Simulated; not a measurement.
Fm2+, 98 electrons, occupied as [Rn] 5f12. Method: Dirac Kohn-Sham, PBEsol, spin-unpolarised, spherical densities, finite nucleus; open shells are shared between the two j in proportion to 2j + 1; Fermi nuclear charge, rms radius 5.89 fm (estimated from 0.836 A^(1/3) + 0.57 fm); computed with a radial shooting solver on a logarithmic mesh with Libxc functionals.

Unscreened Slater integrals over Kohn-Sham orbitals (cm^-1). Large and small components are both included.

\begin{tabular}{lr}
integral & value \\ \hline
F0(5f7/2,5f7/2) & 177850 \\
F2(5f7/2,5f7/2) & 86690 \\
F4(5f7/2,5f7/2) & 56180 \\
F6(5f7/2,5f7/2) & 41114 \\
F0(5f7/2,5f5/2) & 180990 \\
F2(5f7/2,5f5/2) & 88380 \\
F4(5f7/2,5f5/2) & 57338 \\
G2(5f7/2,5f5/2) & 88227 \\
G4(5f7/2,5f5/2) & 57260 \\
G6(5f7/2,5f5/2) & 41933 \\
F0(5f7/2,6p3/2) & 135210 \\
F2(5f7/2,6p3/2) & 57030 \\
G2(5f7/2,6p3/2) & 36210 \\
G4(5f7/2,6p3/2) & 26629 \\
F0(5f7/2,6p1/2) & 153620 \\
G4(5f7/2,6p1/2) & 37897 \\
F0(5f5/2,5f5/2) & 184280 \\
F2(5f5/2,5f5/2) & 90243 \\
F4(5f5/2,5f5/2) & 58637 \\
F0(5f5/2,6p3/2) & 136480 \\
F2(5f5/2,6p3/2) & 56406 \\
G2(5f5/2,6p3/2) & 34372 \\
G4(5f5/2,6p3/2) & 25500 \\
F0(5f5/2,6p1/2) & 155490 \\
G2(5f5/2,6p1/2) & 51232 \\
F0(6p3/2,6p3/2) & 118110 \\
F2(6p3/2,6p3/2) & 64373 \\
F0(6p3/2,6p1/2) & 127690 \\
G2(6p3/2,6p1/2) & 63374 \\
F0(6p1/2,6p1/2) & 141240 \\
\end{tabular}

Timing: the run behind this needed 0.27 s on one thread (processor not recorded).
